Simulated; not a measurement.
Results of a calculation; reference values are marked as such.
Sg XIV, configuration [Xe] 4f14 5d10 5f(5/2: 6, 7/2: 6) 6s1 6p(1/2: 2, 3/2: 0) (not the ground configuration). Level of theory: Dirac Kohn-Sham, PBE, spin-unpolarised, spherical densities, finite nucleus; Fermi nuclear charge, rms radius 5.97 fm (estimated from 0.836 A^(1/3) + 0.57 fm) (a radial shooting solver on a logarithmic mesh with Libxc functionals).

Normalised radial functions P(r) = r R(r) (large component), r in bohr:

r           5p3/2    5f5/2    5f7/2
0.001967   0.0185   0.0000   0.0000
0.002624   0.0304   0.0000   0.0000
0.003472   0.0486   0.0000   0.0000
0.00463    0.0775   0.0000   0.0000
0.006176   0.1208   0.0001   0.0001
0.008171   0.1806   0.0003   0.0002
0.0109     0.2621   0.0007   0.0005
0.01442    0.3557   0.0017   0.0013
0.01923    0.4470   0.0045   0.0036
0.02565    0.4907   0.0115   0.0096
0.03394    0.4251   0.0273   0.0236
0.04527    0.1868   0.0630   0.0562
0.06038   -0.2108   0.1352   0.1235
0.07989   -0.5811   0.2582   0.2409
0.1066    -0.6189   0.4417   0.4203
0.141     -0.1088   0.6297   0.6105
0.188      0.6779   0.7079   0.7022
0.2508     0.8967   0.5033   0.5216
0.3318     0.0891  -0.0259   0.0145
0.4426    -1.1268  -0.7242  -0.6785
0.5856    -1.5724  -1.1948  -1.1672
0.781     -1.0845  -1.2135  -1.2153
1.042     -0.4171  -0.8542  -0.8747
1.378     -0.0901  -0.4226  -0.4429
1.838     -0.0087  -0.1292  -0.1392
2.452     -0.0003  -0.0210  -0.0233
3.244     0.0000  -0.0016  -0.0018

5p3/2: eigenvalue -560.80 eV, 3 radial nodes at r = 0.0523, 0.147, 0.339 bohr, <r> = 0.598 bohr, 90 % of the charge inside 0.847 bohr. 5f5/2: eigenvalue -246.80 eV, 1 radial node at r = 0.328 bohr, <r> = 0.778 bohr, 90 % of the charge inside 1.16 bohr. 5f7/2: eigenvalue -242.45 eV, 1 radial node at r = 0.334 bohr, <r> = 0.793 bohr, 90 % of the charge inside 1.18 bohr.

Timing: the run behind this took 0.39 s (wall time) on one thread (processor not recorded).
